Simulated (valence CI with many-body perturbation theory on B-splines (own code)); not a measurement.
The numbers below are computed, except where a source is named.
Basis-set convergence for No LXIII

Method: configuration interaction combined with many-body perturbation theory (CI+MBPT): four valence electrons over a frozen Dirac-Fock core [Kr], a basis of 7 s, 7 p, 8 d, 6 f, 4 g, 1 h functions for each j, with the one-electron correlation potential Σ1, the two-electron term Σ2, the three-electron term Σ3, Breit, model QED; selected CI, second order for the rest, scaled by the run's own slope (own B-spline code, finite nucleus).

The last digits are not significant, and no measured levels were compared; by estimate large intervals hold to a few tenths of a per cent, small ones and those within an open d or f shell to about a per cent. The list stops below the first excitations out of the core. Only levels of the ground parity were solved; by the run's estimate the other parity begins above the list, which can be wrong where configurations are misplaced.

The reference run has the lowest level (4d3/2^4) J=0 and an ionisation energy of 4235.63 eV. Its largest variational space holds 17156 state functions.

Levels are named by their leading jj configuration (3d3/2^4 stands for four electrons in 3d with j = 3/2), which in mixed levels can hold well under half, so a name can repeat and another be missing. Letters in brackets count levels of one name in rising energy.

Changed runs:
A. basis 6 s, 6 p, 5 d, 5 f, 1 g
B. basis 5 s, 5 p, 4 d, 4 f

Excitation energies of the reference run in cm⁻¹, and shifts in cm⁻¹:

```
                    Level  Reference      A      B
      (4d3/2^3 4d5/2) J=1     751457   -264   -550
      (4d3/2^3 4d5/2) J=4     814077    -27   +239
      (4d3/2^3 4d5/2) J=2     832876    -80   +465
      (4d3/2^3 4d5/2) J=3     846793    -58   +525
(4d3/2^2 4d5/2^2) J=2 [a]    1543170   -353   -515
    (4d3/2^2 4d5/2^2) J=0    1547090   -321   -742
(4d3/2^2 4d5/2^2) J=4 [a]    1564820   -260   -323
(4d3/2^2 4d5/2^2) J=3 [a]    1572220   -310   -281
    (4d3/2^2 4d5/2^2) J=5    1591690   -160    +93
    (4d3/2^2 4d5/2^2) J=6    1609410    -54   +388
    (4d3/2^2 4d5/2^2) J=1    1618260   -168   +369
(4d3/2^2 4d5/2^2) J=3 [b]    1628470   -101   +559
   Ionisation energy (eV)    4235.63  -0.07  -0.16
```

Run times: 3 timed runs behind this took 46 to 74 s of wall time each, on one thread of Arm Neoverse N1. The hosts were shared, so the times are rough.
